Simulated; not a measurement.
Reactions of CHF3Se, SMILES `FC(F)(F)[SeH]`.

Calculated with an electronic-structure code (gas phase, PBE0-D4/def2-TZVP geometries, no zero-point term in ΔE). CCSD(T)/CBS is the MP2 limit (def2-TZVPP, def2-QZVPP) plus CCSD(T) − MP2 in def2-TZVPP, frozen cores. This one scheme is used for every species, atoms too. DFT in def2-TZVPP. No spin–orbit coupling; open shells (•) take unrestricted orbitals. Spin–orbit coupling would lower the free atoms: a little for C, F; clearly for Se. Bonds to Ge, Se are less sure, by a few kJ/mol each and by 10 to 20 or more in all where they break to atoms, as the def2 sets lack core-valence functions. Scalar relativity is left out up to krypton. One conformer a species, not always the lowest.

```json
{"reaction": "`FC(F)(F)[SeH]` + `[Cl][GeH3]` → `[Cl][GeH2][SeH]` + trifluoromethane", "ωB97X-V (eV)": "-1.20", "B2PLYP (eV)": "-1.27", "ωB97M-V (eV)": "-1.20", "PBE0-D4 (eV)": "-1.27"}
{"reaction": "`FC(F)(F)[SeH]` → `F[C](F)F`• + `[SeH]`•", "ωB97X-V (eV)": "2.98", "B2PLYP (eV)": "2.81", "ωB97M-V (eV)": "3.01", "PBE0-D4 (eV)": "2.90"}
{"reaction": "`FC(F)(F)[SeH]` + `N=CCl` → `N=C(Cl)[SeH]` + trifluoromethane", "ωB97X-V (eV)": "-0.25", "B2PLYP (eV)": "-0.33", "ωB97M-V (eV)": "-0.24", "PBE0-D4 (eV)": "-0.32"}
{"reaction": "`FC(F)(F)[SeH]` + `OCF` → `FCOC(F)(F)F` + H₂Se", "ωB97X-V (eV)": "-0.37", "B2PLYP (eV)": "-0.31", "ωB97M-V (eV)": "-0.35", "PBE0-D4 (eV)": "-0.32"}
{"reaction": "`FC(F)(F)[SeH]` + H₂ → H₂Se + trifluoromethane", "ωB97X-V (eV)": "-0.87", "B2PLYP (eV)": "-0.94", "ωB97M-V (eV)": "-0.85", "PBE0-D4 (eV)": "-0.88"}
{"reaction": "`FC(F)(F)[SeH]` + CH₄ → `CC(F)(F)[SeH]` + H–F", "ωB97X-V (eV)": "-0.04", "B2PLYP (eV)": "-0.07", "ωB97M-V (eV)": "-0.05", "PBE0-D4 (eV)": "-0.08"}
{"reaction": "`FC(F)(F)[SeH]` + `FBF` → `FB(F)[SeH]` + trifluoromethane", "ωB97X-V (eV)": "-1.16", "B2PLYP (eV)": "-1.20", "ωB97M-V (eV)": "-1.15", "PBE0-D4 (eV)": "-1.22"}
{"reaction": "`FC(F)(F)[SeH]` + `C[SeH]` → `C[Se]C(F)(F)F` + H₂Se", "ωB97X-V (eV)": "-0.15", "B2PLYP (eV)": "-0.13", "ωB97M-V (eV)": "-0.15", "PBE0-D4 (eV)": "-0.14"}
{"reaction": "`FC(F)(F)[SeH]` + `C1[SiH2]S1` → `[SeH][SiH]1CS1` + trifluoromethane", "ωB97X-V (eV)": "-1.31", "B2PLYP (eV)": "-1.37", "ωB97M-V (eV)": "-1.32", "PBE0-D4 (eV)": "-1.40"}
{"reaction": "`FC(F)(F)[SeH]` → C• + 3 F• + H• + Se•", "ωB97X-V (eV)": "21.54", "B2PLYP (eV)": "21.04", "ωB97M-V (eV)": "21.45", "PBE0-D4 (eV)": "21.50"}
```

(1) Give the CCSD(T)/CBS values in the same order. (An estimate is asked.)

Largest T1 diagnostic: 0.014, for `F[C](F)F`•.

## Answers

(1) The program gave: -1.28, 3.07, -0.32, -0.31, -0.89, -0.23, -1.21, -0.16, -1.41, 21.43 eV.

Wall times of runs on species here (2 to 9 atoms): PBE0-D4/def2-TZVPP single point (21 runs), 0.05 to 6.5 s each; wB97X-V/def2-TZVPP single point (21 runs), 0.15 to 12 s each; wB97M-V/def2-TZVPP single point (21 runs), 0.15 to 14 s each; PBE0-D4/def2-TZVP relaxation (21 runs), 0.15 to 34 s each; MP2/def2-QZVPP single point (12 runs), 4.3 to 24 s each; PBE0-D4/def2-TZVP vibrational analysis (20 runs), 0.15 s to 2.8 min each. They ran on 2 to 4 threads of various AMD EPYC, Arm Neoverse and Intel Xeon processors (where recorded). Some hosts were shared with other jobs. The program was a development build.
